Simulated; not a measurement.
All-electron atom: Pa in [Rn] 5f1 6d2 7s2 (not the ground configuration). All-electron calculation, Dirac Kohn-Sham, PBEsol, spin-unpolarised, spherical densities, finite nucleus; open shells fill j = l - 1/2 first; Fermi nuclear charge, rms radius 5.6995 fm. Program: a radial shooting solver on a logarithmic mesh with Libxc functionals.

Spin-orbit splittings of the eigenvalues, e(l+1/2) - e(l-1/2), with zeta = 2 splitting/(2l+1) and mean radii in bohr:

shell,occ.,splitting (eV),zeta (eV),<r> j=l-1/2,<r> j=l+1/2
2p,6,3623,2415,0.04661,0.05670
3p,6,832.2,554.8,0.1406,0.1588
3d,10,169.9,67.97,0.1370,0.1424
4p,6,215.8,143.9,0.3243,0.3606
4d,10,39.83,15.93,0.3579,0.3689
4f,14,10.27,2.934,0.3597,0.3651
5p,6,50.42,33.61,0.7111,0.7900
5d,10,7.474,2.989,0.8887,0.9168
5f,1,0.7784,0.2224,1.479,1.523
6p,6,8.568,5.712,1.671,1.901
6d,2,0.5528,0.2211,3.000,3.183

The calculation behind this needed 0.23 s (wall time) on one thread (processor not recorded).
